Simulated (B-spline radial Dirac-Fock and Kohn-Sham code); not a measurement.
# Characteristic X-ray lines: Ra¹⁰⁺

System: radium as Ra¹⁰⁺, [Xe] 4f14 5d10.

Input file task.json (cfg lists n, l and occupation; rrms is the nuclear radius in fm):

```json
{"items": [{
  "Z": 88,
  "q": 10,
  "cfg": [[1, 0, 2], [2, 0, 2], [2, 1, 6], [3, 0, 2], [3, 1, 6], [3, 2, 10], [4, 0, 2], [4, 1, 6], [4, 2, 10], [4, 3, 14], [5, 0, 2], [5, 1, 6], [5, 2, 10]],
  "A": 226,
  "rrms": 5.7211,
  "do": ["binding"]
}]}
```

Run with: `python xray_run.py task.json out`

Method: ΔSCF Dirac-Fock with Breit, self-energy and vacuum polarisation, finite nucleus, configuration average. Computed with a B-spline atomic structure program. A line energy is the difference of two single-hole energies; the list is a selection of electric-dipole transitions between resolved j subshells. Correlation energy is missing from these numbers.

```
        line  energy (eV)  wavelength (Å)
        K-O3     103758.1         0.11949
        K-O2     103718.3         0.11954
 Kβ2' (K-N3)     103028.7         0.12034
Kβ2'' (K-N2)     102849.2         0.12055
  Kβ1 (K-M3)     100120.6         0.12383
  Kβ3 (K-M2)      99422.1         0.12470
  Kα1 (K-L3)      88466.5         0.14015
  Kα2 (K-L2)      85426.9         0.14513
 Lγ4 (L1-O3)      19085.6         0.64962
       L1-O2      19045.8         0.65098
 Lγ6 (L2-O4)      18420.5         0.67308
 Lγ3 (L1-N3)      18356.2         0.67544
       L2-O1      18233.3         0.67999
 Lγ2 (L1-N2)      18176.7         0.68210
 Lγ1 (L2-N4)      17845.1         0.69478
 Lγ5 (L2-N1)      17271.4         0.71786
 Lβ3 (L1-M3)      15448.1         0.80259
 Lβ5 (L3-O5)      15386.7         0.80579
       L3-O4      15380.8         0.80610
 Lβ1 (L2-M4)      15234.7         0.81383
 Lβ7 (L3-O1)      15193.6         0.81603
 Lβ2 (L3-N5)      14838.8         0.83554
Lβ15 (L3-N4)      14805.5         0.83742
 Lβ4 (L1-M2)      14749.7         0.84059
 Lβ6 (L3-N1)      14231.7         0.87118
  Lη (L2-M1)      13656.0         0.90791
 Lα1 (L3-M5)      12337.8          1.0049
 Lα2 (L3-M4)      12195.1          1.0167
  Lℓ (L3-M1)      10616.4          1.1679
       M1-O3       4675.2          2.6520
```
